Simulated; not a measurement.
These are PBE-D3(BJ)/def2-SVP in values and carry that method's errors. Isolated molecules, 0 K electronic values unless said otherwise.

Reference species: Ge29H30(F)6 nanodot, groups spread as far apart as possible (neutral, multiplicity 1).

| Property | Value |
|---|---|
| vertical ionisation energy (Delta-SCF) | 7.49 eV |
| LUMO | -2.97 eV |
| HOMO | -6.21 eV |

After one change: the vertical ionisation energy (Delta-SCF) goes up by 0.15 eV; the LUMO falls by 0.48 eV; the HOMO decreases by 0.12 eV.

What was changed between the two runs? The new species is one of these.
A) Ge29H32(F)4 nanodot, groups spread as far apart as possible
B) Ge29H27(F)9 nanodot, groups spread as far apart as possible
C) Ge29H34(F)2 nanodot, groups spread as far apart as possible
D) Ge29H24(F)12 nanodot, groups spread as far apart as possible

B, Ge29H27(F)9 nanodot, groups spread as far apart as possible
